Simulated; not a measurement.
Values are calculated unless marked as measured or tabulated.
Task: The lawrencium ion Lr32+, configuration [Xe] 4f14 5d3. Code: a radial shooting solver on a logarithmic mesh with Libxc functionals. Model: scalar-relativistic Kohn-Sham, PBEsol, spin-polarised, spherical densities, finite nucleus; open shells are filled with parallel spins first (spin-orbit coupling, left out, can overturn this in heavy ions); Fermi nuclear charge, rms radius 5.95 fm (estimated from 0.836 A^(1/3) + 0.57 fm). Some entries of the table are withheld. Estimate them.

orbital  occ.  eigenvalue (eV)  <1/r> (bohr^-1)
1s up       1        -154678.1            152.9
1s down     1        -154678.0            152.9
2s up       1        -31053.64            36.14
2s down     1        -31052.47            36.14
2p up       3        -24805.79            27.99
2p down     3        -24804.73            27.99
3s up       1        -8824.348            13.15
3s down     1        -8823.761            13.15
3p up       3        -7131.306            10.91
3p down     3        -7130.685            10.91
3d up       5        -5916.005            9.965
3d down     5        -5915.072            9.964
4s up       1        -3066.242            5.801
4s down     1        -3065.149            5.800
4p up       3        -2511.227            4.933
4p down     3        -2510.183            4.933
4d up       5        -2045.497            4.456
4d down     5        -2044.250            4.457
4f up       7        -1588.036            4.130
4f down     7        -1586.771            4.133
5s up       1        -1377.758              (1)
5s down     1        -1372.657              (2)
5p up       3        -1179.177              (3)
5p down     3        -1173.256              (4)
5d up       3              (5)            2.228
5d down     0              (6)            2.230

Result: 
(1) 5s up <1/r> (bohr^-1): 2.844
(2) 5s down <1/r> (bohr^-1): 2.853
(3) 5p up <1/r> (bohr^-1): 2.478
(4) 5p down <1/r> (bohr^-1): 2.484
(5) 5d up eigenvalue (eV): -995.5440
(6) 5d down eigenvalue (eV): -989.3923

The run behind this took 0.28 s of wall time on one thread (processor not recorded).
